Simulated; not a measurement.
Re LII, 24 electrons, occupied as [Ar] 3d5.5 4f0.5 (fractional occupations, a model configuration). Calculated with a radial shooting solver on a logarithmic mesh with Libxc functionals: Dirac Kohn-Sham, revPBE, spin-unpolarised, spherical densities, finite nucleus; open shells are shared between the two j in proportion to 2j + 1; Fermi nuclear charge, rms radius 5.3698 fm.

Unscreened Slater integrals over Kohn-Sham orbitals (cm^-1). Large and small components are both included.

| integral | value |
|---|---|
| F0(4f7/2,4f7/2) | 607040 |
| F2(4f7/2,4f7/2) | 334330 |
| F4(4f7/2,4f7/2) | 221760 |
| F6(4f7/2,4f7/2) | 163490 |
| F0(4f7/2,4f5/2) | 609120 |
| F2(4f7/2,4f5/2) | 335000 |
| F4(4f7/2,4f5/2) | 222080 |
| G2(4f7/2,4f5/2) | 331950 |
| G4(4f7/2,4f5/2) | 220140 |
| G6(4f7/2,4f5/2) | 162290 |
| F0(4f7/2,3d5/2) | 733450 |
| F2(4f7/2,3d5/2) | 278080 |
| F4(4f7/2,3d5/2) | 157440 |
| G1(4f7/2,3d5/2) | 269660 |
| G3(4f7/2,3d5/2) | 162100 |
| G5(4f7/2,3d5/2) | 113170 |
| F0(4f7/2,3d3/2) | 735360 |
| F2(4f7/2,3d3/2) | 271600 |
| G3(4f7/2,3d3/2) | 154510 |
| G5(4f7/2,3d3/2) | 107840 |
| F0(4f5/2,4f5/2) | 611250 |
| F2(4f5/2,4f5/2) | 335730 |
| F4(4f5/2,4f5/2) | 222450 |
| F0(4f5/2,3d5/2) | 738520 |
| F2(4f5/2,3d5/2) | 282210 |
| F4(4f5/2,3d5/2) | 160400 |
| G1(4f5/2,3d5/2) | 269880 |
| G3(4f5/2,3d5/2) | 162200 |
| G5(4f5/2,3d5/2) | 113230 |
| F0(4f5/2,3d3/2) | 740510 |
| F2(4f5/2,3d3/2) | 275760 |
| G1(4f5/2,3d3/2) | 264970 |
| G3(4f5/2,3d3/2) | 158830 |
| F0(3d5/2,3d5/2) | 1173000 |
| F2(3d5/2,3d5/2) | 605860 |
| F4(3d5/2,3d5/2) | 391800 |
| F0(3d5/2,3d3/2) | 1186700 |
| F2(3d5/2,3d3/2) | 610040 |
| G2(3d5/2,3d3/2) | 598080 |
| G4(3d5/2,3d3/2) | 386570 |
| F0(3d3/2,3d3/2) | 1201100 |
| F2(3d3/2,3d3/2) | 615060 |

The calculation behind this took 0.08 s of wall time on one thread (processor not recorded).
